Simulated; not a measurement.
Species: Am3+. Configuration: [Hg] 5f6 6p4 6d2 (not the ground configuration).

Calculated with a radial shooting solver on a logarithmic mesh with Libxc functionals: Dirac Kohn-Sham, PBEsol, spin-unpolarised, spherical densities, point nucleus; open shells fill j = l - 1/2 first.

Energy parts (eV):
| part | energy |
|---|---|
| total | -830234.37 |
| kinetic | 1038468.78 |
| electron-nucleus | -2160467.51 |
| Hartree | 305371.26 |
| exchange-correlation | -13606.90 |

Orbitals (lengths in bohr, moments of r in powers of bohr; r(90%) holds 90 % of the orbital's charge):
[
 {"orbital": "1s1/2", "occ.": "2", "eigenvalue (eV)": "-125329.3", "<1/r>": "130.7", "r(90%)": "0.0242"},
 {"orbital": "2s1/2", "occ.": "2", "eigenvalue (eV)": "-23718.87", "<1/r>": "33.24", "r(90%)": "0.0852"},
 {"orbital": "2p1/2", "occ.": "2", "eigenvalue (eV)": "-22888.77", "<1/r>": "33.09", "r(90%)": "0.0737"},
 {"orbital": "2p3/2", "occ.": "4", "eigenvalue (eV)": "-18391.99", "<1/r>": "23.65", "r(90%)": "0.0878"},
 {"orbital": "3s1/2", "occ.": "2", "eigenvalue (eV)": "-6071.185", "<1/r>": "12.03", "r(90%)": "0.207"},
 {"orbital": "3p1/2", "occ.": "2", "eigenvalue (eV)": "-5695.251", "<1/r>": "11.92", "r(90%)": "0.199"},
 {"orbital": "3p3/2", "occ.": "4", "eigenvalue (eV)": "-4650.319", "<1/r>": "9.414", "r(90%)": "0.226"},
 {"orbital": "3d3/2", "occ.": "4", "eigenvalue (eV)": "-4065.330", "<1/r>": "9.319", "r(90%)": "0.201"},
 {"orbital": "3d5/2", "occ.": "6", "eigenvalue (eV)": "-3857.385", "<1/r>": "8.833", "r(90%)": "0.209"},
 {"orbital": "4s1/2", "occ.": "2", "eigenvalue (eV)": "-1598.113", "<1/r>": "5.160", "r(90%)": "0.435"},
 {"orbital": "4p1/2", "occ.": "2", "eigenvalue (eV)": "-1427.475", "<1/r>": "5.042", "r(90%)": "0.437"},
 {"orbital": "4p3/2", "occ.": "4", "eigenvalue (eV)": "-1150.514", "<1/r>": "4.182", "r(90%)": "0.489"},
 {"orbital": "4d3/2", "occ.": "4", "eigenvalue (eV)": "-882.0015", "<1/r>": "4.006", "r(90%)": "0.495"},
 {"orbital": "4d5/2", "occ.": "6", "eigenvalue (eV)": "-831.6611", "<1/r>": "3.835", "r(90%)": "0.510"},
 {"orbital": "4f5/2", "occ.": "6", "eigenvalue (eV)": "-478.1196", "<1/r>": "3.581", "r(90%)": "0.512"},
 {"orbital": "4f7/2", "occ.": "8", "eigenvalue (eV)": "-464.6385", "<1/r>": "3.517", "r(90%)": "0.519"},
 {"orbital": "5s1/2", "occ.": "2", "eigenvalue (eV)": "-383.4423", "<1/r>": "2.313", "r(90%)": "0.884"},
 {"orbital": "5p1/2", "occ.": "2", "eigenvalue (eV)": "-315.6262", "<1/r>": "2.199", "r(90%)": "0.923"},
 {"orbital": "5p3/2", "occ.": "4", "eigenvalue (eV)": "-247.3500", "<1/r>": "1.875", "r(90%)": "1.04"},
 {"orbital": "5d3/2", "occ.": "4", "eigenvalue (eV)": "-148.5545", "<1/r>": "1.656", "r(90%)": "1.17"},
 {"orbital": "5d5/2", "occ.": "6", "eigenvalue (eV)": "-138.3748", "<1/r>": "1.590", "r(90%)": "1.21"},
 {"orbital": "6s1/2", "occ.": "2", "eigenvalue (eV)": "-80.9060", "<1/r>": "0.9839", "r(90%)": "1.93"},
 {"orbital": "6p1/2", "occ.": "2", "eigenvalue (eV)": "-60.5865", "<1/r>": "0.8796", "r(90%)": "2.15"},
 {"orbital": "6p3/2", "occ.": "2", "eigenvalue (eV)": "-48.7763", "<1/r>": "0.7498", "r(90%)": "2.46"},
 {"orbital": "5f5/2", "occ.": "6", "eigenvalue (eV)": "-33.6242", "<1/r>": "1.091", "r(90%)": "1.91"},
 {"orbital": "5f7/2", "occ.": "0", "eigenvalue (eV)": "-32.3133", "<1/r>": "1.065", "r(90%)": "1.96"},
 {"orbital": "6d3/2", "occ.": "2", "eigenvalue (eV)": "-25.5208", "<1/r>": "0.5494", "r(90%)": "3.38"},
 {"orbital": "6d5/2", "occ.": "0", "eigenvalue (eV)": "-24.4605", "<1/r>": "0.5281", "r(90%)": "3.50"},
 {"orbital": "7s1/2", "occ.": "0", "eigenvalue (eV)": "-24.1556", "<1/r>": "0.4188", "r(90%)": "4.31"},
 {"orbital": "7p1/2", "occ.": "0", "eigenvalue (eV)": "-19.0172", "<1/r>": "0.3640", "r(90%)": "4.95"},
 {"orbital": "7p3/2", "occ.": "0", "eigenvalue (eV)": "-16.8107", "<1/r>": "0.3250", "r(90%)": "5.48"}
]

The highest occupied level is 6d3/2 at -25.521 eV. The configuration is held as typed, so some empty levels lie below it. The density falls to 0.001 e/bohr^3 at r = 3.86 bohr. Summed over all electrons, <r^2> = 54.85 bohr^2, which gives a Langevin (diamagnetic) susceptibility term of -43.4 x 10^-6 cm^3/mol.

Run time: the run behind this took 0.25 s on one thread (processor not recorded).
